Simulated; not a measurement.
Molecule: GaP (charge 0, triplet). 
Coordinates optimised at B3LYP-D3(BJ)/def2-TZVP:
```
Ga
P 1 2.4802
```
Charge 0, spin multiplicity 3.

Computed values are from the program. Correlated levels leave the core frozen; radicals and triplets are spin-unrestricted; no spin-orbit term is included. The frozen core is the preceding noble-gas configuration, with the filled d and f shells of earlier blocks. Non-relativistic. CBS marks a two-point X^-3 extrapolation of the correlation energy; Hartree-Fock from the larger set.

```
Quantity                                                                                    Result
-------------------------------------------  -----------------------------------------------------
atomisation energy De                        47.1 kcal/mol at CCSD(T)/CBS(def2-TZVPPD,def2-QZVPPD)
vertical ionisation energy (to the quartet)        7.57 eV at CCSD(T)/CBS(def2-TZVPPD,def2-QZVPPD)
total energy                                 -2264.2213 Eh at CCSD(T)/CBS(def2-TZVPPD,def2-QZVPPD)
dipole moment                                                          1.17 D at CCSD(T)/def2-SVPD
zero-point energy                                 0.4 kcal/mol at B3LYP-D3(BJ)/def2-TZVP, harmonic
highest harmonic wavenumber                                     283 cm⁻¹ at B3LYP-D3(BJ)/def2-TZVP
T1 diagnostic                                                            0.020 at CCSD/def2-QZVPPD
```
